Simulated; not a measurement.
Species: Cm I. Configuration: [Rn] 5f7 6d1 7s2 (the NIST ground configuration).

Calculated with a radial shooting solver on a logarithmic mesh with Libxc functionals: scalar-relativistic Kohn-Sham, PBEsol, spin-polarised, spherical densities, finite nucleus; open shells are filled with parallel spins first (spin-orbit coupling, left out, can overturn this in heavy ions); Fermi nuclear charge, rms radius 5.8153 fm.

Energy parts (eV):
| part | energy |
|---|---|
| total | -848781.00 |
| kinetic | 1015521.77 |
| electron-nucleus | -2164435.29 |
| Hartree | 313810.41 |
| exchange-correlation | -13677.89 |

Orbitals (lengths in bohr, moments of r in powers of bohr; r(max) is where P^2 peaks; r(90%) holds 90 % of the orbital's charge):
| orbital | occ. | eigenvalue (eV) | r(90%) | r(max) | <r> |
|---|---|---|---|---|---|
| 1s up | 1 | -128661.1 | 0.0238 | 0.007513 | 0.01281 |
| 1s down | 1 | -128661.1 | 0.0238 | 0.007513 | 0.01281 |
| 2s up | 1 | -24461.74 | 0.0841 | 0.04520 | 0.05373 |
| 2s down | 1 | -24461.69 | 0.0841 | 0.04520 | 0.05373 |
| 2p up | 3 | -20022.44 | 0.0830 | 0.03909 | 0.05065 |
| 2p down | 3 | -20022.40 | 0.0830 | 0.03909 | 0.05065 |
| 3s up | 1 | -6263.765 | 0.204 | 0.1283 | 0.1387 |
| 3s down | 1 | -6262.944 | 0.204 | 0.1283 | 0.1387 |
| 3p up | 3 | -5043.450 | 0.215 | 0.1321 | 0.1439 |
| 3p down | 3 | -5042.590 | 0.215 | 0.1321 | 0.1439 |
| 3d up | 5 | -4049.661 | 0.203 | 0.1082 | 0.1312 |
| 3d down | 5 | -4048.974 | 0.203 | 0.1082 | 0.1312 |
| 4s up | 1 | -1637.586 | 0.427 | 0.2850 | 0.2990 |
| 4s down | 1 | -1637.025 | 0.427 | 0.2850 | 0.2990 |
| 4p up | 3 | -1239.402 | 0.467 | 0.3066 | 0.3238 |
| 4p down | 3 | -1238.914 | 0.467 | 0.3066 | 0.3238 |
| 4d up | 5 | -861.6410 | 0.495 | 0.3092 | 0.3352 |
| 4d down | 5 | -861.0990 | 0.495 | 0.3093 | 0.3351 |
| 4f up | 7 | -470.0770 | 0.505 | 0.2661 | 0.3276 |
| 4f down | 7 | -469.2570 | 0.504 | 0.2662 | 0.3274 |
| 5s up | 1 | -373.9834 | 0.865 | 0.5856 | 0.6140 |
| 5s down | 1 | -371.3407 | 0.863 | 0.5847 | 0.6125 |
| 5p up | 3 | -248.3438 | 0.985 | 0.6529 | 0.6933 |
| 5p down | 3 | -244.9582 | 0.982 | 0.6514 | 0.6911 |
| 5d up | 5 | -122.2386 | 1.17 | 0.7325 | 0.8058 |
| 5d down | 5 | -118.1938 | 1.17 | 0.7298 | 0.8031 |
| 5f up | 7 | -8.1801 | 1.95 | 0.9192 | 1.217 |
| 5f down | 0 | -4.1166 | 2.08 | 0.9171 | 1.271 |
| 6s up | 1 | -57.2671 | 1.90 | 1.230 | 1.341 |
| 6s down | 1 | -53.3063 | 1.93 | 1.235 | 1.353 |
| 6p up | 3 | -27.0212 | 2.42 | 1.478 | 1.671 |
| 6p down | 3 | -23.9653 | 2.48 | 1.494 | 1.705 |
| 6d up | 1 | -2.4908 | 4.87 | 2.205 | 3.042 |
| 6d down | 0 | -1.2371 | 5.93 | 2.369 | 3.571 |
| 7s up | 1 | -4.8294 | 5.49 | 3.192 | 3.743 |
| 7s down | 1 | -4.0161 | 5.85 | 3.351 | 3.963 |

The highest occupied level is 6d up at -2.491 eV. The configuration is held as typed, so some empty levels lie below it. The spin density at the nucleus is 5.01 e/bohr^3 (1s 0.11, 2s -3.88, 3s -21.92, 4s 19.55, 5s -84.84, 6s 62.38, 7s 33.60). The density falls to 0.001 e/bohr^3 at r = 5.20 bohr. For comparison, the ionisation energy in NIST's Atomic Spectra Database is 5.992 eV (measured). In exact Kohn-Sham theory the highest level is minus the ionisation energy, but local and semilocal functionals leave it too shallow, through self-interaction and a potential that decays too fast; potentials with the right tail come closer.

Cost: the run behind this needed 0.44 s of wall time on one thread (processor not recorded).
